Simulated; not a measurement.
Es+, configuration [Rn] 5f10.5 6d0.5 7s1 (fractional occupations, a model configuration).

Method: scalar-relativistic Kohn-Sham, BLYP, spin-polarised, spherical densities, finite nucleus; open shells are filled with parallel spins first (spin-orbit coupling, left out, can overturn this in heavy ions); Fermi nuclear charge, rms radius 5.85 fm (estimated from 0.836 A^(1/3) + 0.57 fm); computed with a radial shooting solver on a logarithmic mesh with Libxc functionals.

Energy parts (hartree):
| part | energy |
|---|---|
| total | -33795.6192 |
| kinetic | 41069.3288 |
| electron-nucleus | -86741.6290 |
| Hartree | 12417.8214 |
| exchange-correlation | -541.1404 |

Orbitals (lengths in bohr, moments of r in powers of bohr; <r^-3> diverges for s and p1/2; r(max) is where P^2 peaks):
orbital,occ.,eigenvalue (hartree),r(max),<r^-3>,<1/r>
1s up,1,-5108.415,0.007065,-,140.8
1s down,1,-5108.415,0.007065,-,140.8
2s up,1,-983.3896,0.04297,-,33.26
2s down,1,-983.3886,0.04297,-,33.26
2p up,3,-794.3208,0.03756,65340,26.56
2p down,3,-794.3198,0.03756,65340,26.56
3s up,1,-254.2364,0.1223,-,12.16
3s down,1,-254.2186,0.1223,-,12.17
3p up,3,-202.6239,0.1269,16320,10.31
3p down,3,-202.6050,0.1269,16320,10.31
3d up,5,-162.7442,0.1042,1686,9.474
3d down,5,-162.7291,0.1041,1686,9.475
4s up,1,-67.66688,0.2713,-,5.332
4s down,1,-67.65518,0.2713,-,5.331
4p up,3,-50.85543,0.2936,4460,4.593
4p down,3,-50.84564,0.2936,4459,4.593
4d up,5,-35.66980,0.2960,426.1,4.144
4d down,5,-35.65883,0.2961,426.0,4.144
4f up,7,-20.21519,0.2535,98.01,3.805
4f down,7,-20.19795,0.2536,98.00,3.806
5s up,1,-15.74052,0.5532,-,2.461
5s down,1,-15.68651,0.5528,-,2.465
5p up,3,-10.36901,0.6189,1141,2.095
5p down,3,-10.30055,0.6183,1146,2.099
5d up,5,-5.20055,0.6908,91.32,1.758
5d down,5,-5.12161,0.6898,91.74,1.761
6s up,1,-2.47116,1.159,-,1.046
6s down,1,-2.40133,1.161,-,1.041
6p up,3,-1.22083,1.409,172.5,0.8029
6p down,3,-1.16672,1.416,168.6,0.7964
5f up,7,-0.51798,0.8446,10.81,1.194
5f down,3.5,-0.44135,0.8442,10.66,1.184
7s up,1,-0.37836,3.001,-,0.3635
7s down,0,-0.34641,3.035,-,0.3572
6d up,0.5,-0.27065,2.180,4.689,0.4458
6d down,0,-0.23576,2.209,4.372,0.4340

The highest occupied level is 6d up at -7.365 eV. The configuration is held as typed, so some empty levels lie below it. The electron density at the nucleus is 1.256e+07 e/bohr^3 (large components only). The density falls to 0.001 e/bohr^3 at r = 4.47 bohr. Spin moment in Bohr magnetons: 5.

Timing: the calculation behind this needed 0.37 s of wall time on one thread (processor not recorded).
